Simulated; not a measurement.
Consider the redistribution: `C[N](C)[Sn][NH2]` + `[OH][Cd][Cl]` → `[NH2][Sn][OH]` + `C[N](C)[Cd][Cl]`.

Calculated with an electronic-structure code (gas phase, PBE0-D4/def2-TZVP geometries, no zero-point term in ΔE). CCSD(T)/CBS adds triple-zeta CCSD(T) − MP2 to the extrapolated MP2 energy (def2 sets, frozen cores). Functionals use def2-TZVPP. HSE06 is defined as in plane-wave codes. Elements past krypton have def2 core potentials. For Cd, Sn outer-core shells are correlated without core-valence functions, which leaves a few kJ/mol of doubt a bond. One conformer a species, not always the lowest.

`C[N](C)[Sn][NH2]`:

Cartesian coordinates in Å:
```
C 0.650 0.798 0.569
N -0.498 0.072 0.106
C -1.702 0.448 0.798
Sn -0.578 -1.383 -1.314
N 1.409 -1.481 -1.680
H 0.901 0.557 1.614
H 0.477 1.885 0.524
H 1.528 0.588 -0.044
H -1.637 0.250 1.879
H -2.562 -0.111 0.414
H -1.923 1.520 0.679
H 2.154 -1.029 -1.173
H 1.778 -2.114 -2.372
```

`[OH][Cd][Cl]`:

Cartesian coordinates in Å:
```
O -1.154 -0.342 -0.832
Cd 0.483 -0.106 0.219
Cl 2.415 0.034 1.388
H -1.744 0.414 -0.774
```

`[NH2][Sn][OH]`:

Cartesian coordinates in Å:
```
N 0.574 0.843 -0.291
Sn -1.114 0.537 0.779
O -1.140 -1.439 0.601
H 0.963 1.760 -0.455
H 1.141 0.132 -0.728
H -0.425 -1.833 0.094
```

`C[N](C)[Cd][Cl]`:

Cartesian coordinates in Å:
```
C -0.099 -1.230 -0.569
N 0.241 -0.079 0.230
C 0.660 1.031 -0.589
Cd -0.821 0.293 1.891
Cl -1.847 0.655 3.889
H -0.926 -1.058 -1.278
H -0.370 -2.083 0.059
H 0.773 -1.536 -1.168
H -0.108 1.381 -1.300
H 1.536 0.740 -1.188
H 0.961 1.885 0.023
```

| level | ΔE (kJ/mol) | difference from CCSD(T)/CBS |
| --- | --- | --- |
| revPBE-D4 | -2.4 | -3.1 |
| PBE0-D4 | -3.0 | -3.7 |
| r2SCAN0-D4 | -4.0 | -4.7 |
| HSE06-D4 | -3.2 | -3.9 |
| BHLYP-D4 | -2.8 | -3.5 |
| BLYP | -9.2 | -9.9 |
| r2SCAN | -4.9 | -5.6 |
| PBE0 | -5.8 | -6.5 |
| CAM-B3LYP | -7.6 | -8.3 |
| RPA@PBE/def2-TZVPP | -2.6 | -3.3 |
| CCSD/def2-SVP | -5.5 | -6.2 |
| HF/def2-TZVPP | -7.4 | -8.1 |
| SCS-MP2/def2-TZVPP | -5.1 | -5.8 |
| HF/def2-QZVPP | -5.8 | -6.5 |
| MP2/def2-QZVPP | -1.7 | -2.4 |
| HF/CBS(def2) | -5.6 | -6.3 |
| CCSD(T)/CBS | 0.7 | 0 |

(1) What do rigid-rotor, harmonic-oscillator terms from PBE0-D4/def2-TZVP frequencies (298.15 K, 1 bar) make of the CCSD(T)/CBS value? (Estimate.)

Largest T1 diagnostic among the species: 0.017.

Answers

(1) The program gave: ΔZPE = +0.4 kJ/mol, ΔH = +0.1 kJ/mol, ΔS = 2 J/(mol·K), ΔG = -0.5 kJ/mol.

At CCSD(T), def2-SVP lies −5.0 kJ/mol from the extrapolated value and def2-TZVPP −3.5 kJ/mol. The D4 term adds +4.9 kJ/mol with B3LYP and +2.7 kJ/mol with PBE0; it sums over pairs of atoms, weighted by their polarisabilities, and B3LYP, whose exchange is more repulsive, gets the larger term.

CCSD(T)/CBS has its own doubt, a few kJ/mol and more with outer-core shells, so smaller differences from it don't rank the levels.

B3LYP here is the variant with VWN-RPA as its local correlation; programs differ in this.

Wall-clock times of runs on species here (4 to 13 atoms): revPBE-D4/def2-TZVPP single point (4 runs), 0.75 to 2.8 s each; PBE0-D4/def2-TZVPP single point (4 runs), 0.95 to 4.2 s each; r2SCAN0-D4/def2-TZVPP single point (4 runs), 1.7 to 6.5 s each; CCSD(T)/def2-SVP single point (4 runs), 1.1 to 18 s each; PBE0-D4/def2-TZVP relaxation (4 runs), 8.5 to 51 s each; CCSD(T)/def2-TZVPP single point (4 runs), 17 s to 8.8 min each. They ran on 2 to 4 threads of Arm Neoverse V2 or Intel Xeon Platinum 8259CL (where recorded). Some hosts were shared, so the times are rough. The program was a development build.
